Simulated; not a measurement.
Born–Oppenheimer molecular dynamics of FGe2H5 (8 atoms, charge 0, multiplicity 1). It goes on from the last frame of an earlier run, with new velocities.

Method: RKS BLYP-D4/def2-SVP.

```
ensemble             : NVT, Langevin thermostat
time step            : 1 fs
steps asked          : 166
set temperature      : 300 K
friction             : 0.02 /fs
temperature schedule : 41 steps to 300 K, then 125 steps to 600 K
seed                 : 780574
```

Frames 10 fs apart, positions in Å, forces in eV/Å.

Velocities at 20 fs (Å/ps):

```
Ge -0.13 0.46 1.84
H 23.40 -45.50 13.31
H 7.64 18.17 -21.89
Ge -2.32 -0.94 -1.42
H 6.07 15.15 -6.53
H -3.00 5.18 -9.18
H 30.09 23.85 -26.61
F 3.60 4.63 3.13
```

```xyz
8
Properties=species:S:1:pos:R:3:forces:R:3 time_fs=20 energy_less_start_eV=-0.467 T=402
Ge 0.074 0.070 0.099 -0.58 -0.13 0.22
H -0.700 0.111 1.501 0.30 -0.48 -0.33
H 1.634 -0.132 0.428 -0.66 0.09 -0.46
Ge -1.178 1.988 -0.853 -0.09 -0.12 -0.83
H -2.689 1.573 -0.811 0.24 -0.14 0.03
H -1.071 3.243 -0.013 0.18 0.48 0.62
H -0.884 2.500 -2.300 0.09 -0.27 0.02
F -0.556 -1.286 -0.935 0.53 0.56 0.71
8
Properties=species:S:1:pos:R:3:forces:R:3 time_fs=30 energy_less_start_eV=-0.670 T=654
Ge 0.062 0.084 0.116 -0.75 0.03 0.38
H -0.388 -0.444 1.528 0.09 0.42 -0.05
H 1.584 0.119 0.029 0.56 0.07 -0.08
Ge -1.193 1.986 -0.874 0.21 0.29 1.29
H -2.675 1.547 -0.909 -0.08 0.07 -0.08
H -0.997 3.270 0.045 -0.21 -0.41 -0.18
H -0.659 2.423 -2.217 0.19 -0.03 -0.74
F -0.505 -1.253 -0.877 -0.02 -0.45 -0.53
8
Properties=species:S:1:pos:R:3:forces:R:3 time_fs=40 energy_less_start_eV=-0.376 T=287
Ge 0.052 0.119 0.123 1.33 0.12 0.41
H -0.013 -0.607 1.547 -0.02 0.76 -0.22
H 1.603 0.378 -0.322 -0.70 -0.16 0.42
Ge -1.190 1.991 -0.887 0.82 -0.44 -0.91
H -2.630 1.476 -1.118 -0.13 0.29 0.02
H -1.005 3.186 0.078 -0.20 0.27 -0.22
H -0.418 2.150 -2.372 -0.72 0.04 1.40
F -0.464 -1.244 -0.825 -0.38 -0.88 -0.90
8
Properties=species:S:1:pos:R:3:forces:R:3 time_fs=50 energy_less_start_eV=-0.532 T=396
Ge 0.052 0.157 0.141 0.41 0.29 -0.39
H 0.206 -0.141 1.647 -0.38 -0.22 0.22
H 1.498 0.475 -0.329 0.23 -0.09 -0.07
Ge -1.181 1.996 -0.897 -0.96 0.09 1.72
H -2.646 1.663 -1.242 -0.17 -0.01 0.09
H -1.091 3.330 -0.062 -0.02 -0.30 -0.21
H -0.438 2.099 -2.146 0.93 0.32 -1.62
F -0.436 -1.274 -0.798 -0.04 -0.07 0.26
8
Properties=species:S:1:pos:R:3:forces:R:3 time_fs=60 energy_less_start_eV=-0.569 T=360
Ge 0.057 0.205 0.149 -0.33 0.01 -0.18
H -0.009 0.157 1.720 -0.16 -0.46 -0.27
H 1.497 0.489 -0.283 0.51 -0.13 -0.05
Ge -1.188 2.015 -0.907 -0.07 0.17 -1.00
H -2.687 1.771 -1.251 0.09 -0.21 0.02
H -1.184 3.398 -0.229 0.20 0.14 0.32
H -0.374 2.192 -2.272 -0.39 -0.04 0.43
F -0.430 -1.282 -0.755 0.16 0.52 0.73
8
Properties=species:S:1:pos:R:3:forces:R:3 time_fs=70 energy_less_start_eV=-0.694 T=366
Ge 0.080 0.250 0.164 0.55 -0.02 -0.25
H -0.360 0.092 1.671 0.35 -0.08 -0.24
H 1.660 0.403 -0.195 -0.84 -0.13 0.50
Ge -1.180 2.040 -0.916 -0.21 0.05 -0.60
H -2.676 1.663 -1.140 0.07 -0.05 0.12
H -1.128 3.371 -0.141 0.05 0.14 0.19
H -0.586 2.303 -2.340 0.01 -0.03 0.14
F -0.401 -1.251 -0.667 0.02 0.10 0.14
8
Properties=species:S:1:pos:R:3:forces:R:3 time_fs=80 energy_less_start_eV=-0.569 T=357
Ge 0.109 0.272 0.185 -0.98 -0.47 -0.22
H -0.412 -0.143 1.570 0.01 0.44 0.53
H 1.610 0.327 0.104 0.92 0.17 0.00
Ge -1.167 2.069 -0.920 0.09 0.63 1.90
H -2.641 1.626 -0.907 -0.21 0.02 -0.01
H -0.980 3.361 0.091 -0.20 -0.81 -0.83
H -0.739 2.413 -2.311 0.35 0.21 -0.85
F -0.350 -1.241 -0.615 0.04 -0.18 -0.52
8
Properties=species:S:1:pos:R:3:forces:R:3 time_fs=90 energy_less_start_eV=-0.477 T=439
Ge 0.134 0.293 0.210 0.65 -0.70 -0.44
H -0.376 -0.113 1.587 -0.35 0.35 0.72
H 1.750 0.355 0.385 -0.82 0.12 -0.40
Ge -1.151 2.112 -0.916 -0.21 -0.52 -1.12
H -2.680 1.825 -0.747 0.18 -0.18 -0.14
H -0.930 3.295 -0.033 0.31 1.03 0.56
H -0.855 2.514 -2.472 -0.05 -0.42 1.07
F -0.287 -1.251 -0.596 0.28 0.32 -0.26
8
Properties=species:S:1:pos:R:3:forces:R:3 time_fs=100 energy_less_start_eV=-0.617 T=417
Ge 0.166 0.294 0.239 -1.20 0.03 0.33
H -0.464 0.149 1.741 0.45 0.06 -0.85
H 1.714 0.483 0.302 -0.03 -0.12 -0.11
Ge -1.144 2.168 -0.912 -0.26 -0.16 1.26
H -2.698 2.020 -0.651 0.41 -0.21 -0.17
H -0.799 3.453 -0.083 0.14 -0.07 -0.08
H -0.880 2.469 -2.372 0.17 -0.04 -0.63
F -0.234 -1.256 -0.581 0.32 0.51 0.25
8
Properties=species:S:1:pos:R:3:forces:R:3 time_fs=110 energy_less_start_eV=-0.542 T=390
Ge 0.198 0.288 0.267 -1.28 0.54 -1.11
H -0.364 0.289 1.712 0.07 -0.34 0.17
H 1.710 0.428 0.170 0.55 0.04 0.06
Ge -1.157 2.205 -0.909 1.37 0.39 0.75
H -2.661 2.028 -0.594 -0.10 0.01 -0.11
H -0.618 3.612 -0.224 -0.46 -0.99 -0.39
H -0.817 2.358 -2.429 -0.21 -0.14 0.14
F -0.169 -1.253 -0.589 0.06 0.49 0.49
8
Properties=species:S:1:pos:R:3:forces:R:3 time_fs=120 energy_less_start_eV=-0.447 T=361
Ge 0.235 0.277 0.293 0.60 1.12 -1.28
H -0.170 0.193 1.765 -0.16 -0.33 0.51
H 1.861 0.369 0.150 -0.93 0.08 0.13
Ge -1.165 2.225 -0.886 0.09 -2.92 -0.48
H -2.668 1.987 -0.574 0.03 0.03 0.01
H -0.731 3.525 -0.421 0.62 1.87 0.66
H -0.919 2.044 -2.423 -0.07 0.13 0.21
F -0.124 -1.220 -0.595 -0.18 0.03 0.24
8
Properties=species:S:1:pos:R:3:forces:R:3 time_fs=130 energy_less_start_eV=-0.451 T=372
Ge 0.273 0.295 0.307 -1.56 0.92 1.34
H -0.025 -0.077 1.911 0.13 0.40 -1.23
H 1.736 0.456 0.091 1.31 0.26 -0.13
Ge -1.157 2.204 -0.841 0.44 -0.40 -0.01
H -2.651 1.971 -0.441 0.13 0.12 0.02
H -0.722 3.727 -0.553 -0.14 -0.79 -0.06
H -1.052 1.901 -2.402 0.04 0.17 0.52
F -0.107 -1.156 -0.579 -0.35 -0.70 -0.46
```

Of the whole run (166 fs, mean temperature of the second half 442 K): The schedule's set-point averaged 500 K over the second half and the system 442 K. A run of 0.17 ps of so small a system gives no equilibrium averages.

The run took 2 min on 4 threads of Arm Neoverse V2, with other jobs on the host, peak memory 0.16 GiB.
